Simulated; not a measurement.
def2 core potentials replace the inner electrons of Sn.

B3LYP has the VWN-RPA correlation part, as in Gaussian. 

adamantane-like cage (HSn)3(vinylSn)O6 (charge 0, multiplicity 1)

Computed with B3LYP-D3(BJ)/def2-SVP.

```yaml
HOMO: -7.73 eV
dipole_moment: 1.45 D
LUMO: -2.01 eV
HOMO–LUMO gap: 5.71 eV
total_energy: -1388.3912 Ha
cost: roughly 2.3 core-minutes
```

```xyz
18

Sn     0.6903     0.7039     0.3037
Sn     0.6806    -1.8839    -1.9497
Sn    -1.7609     0.5081    -2.0916
Sn    -1.7135    -1.7338     0.4996
O      1.7036    -0.5760    -0.8479
O     -0.5390     1.6196    -0.9780
O     -0.5074    -0.4465     1.4210
O     -2.7582    -0.6202    -0.7837
O     -0.5046    -2.8257    -0.6513
O     -0.5600    -0.7689    -3.0431
H      1.6563    -2.9284    -2.8701
H     -2.7662     1.4066    -3.1271
H     -2.6802    -2.6596     1.5480
C      1.8293     1.9522     1.5838
C      1.6119     1.8912     2.9007
H      2.5740     2.6258     1.1491
H      0.8681     1.2158     3.3362
H      2.1759     2.5198     3.6004
```
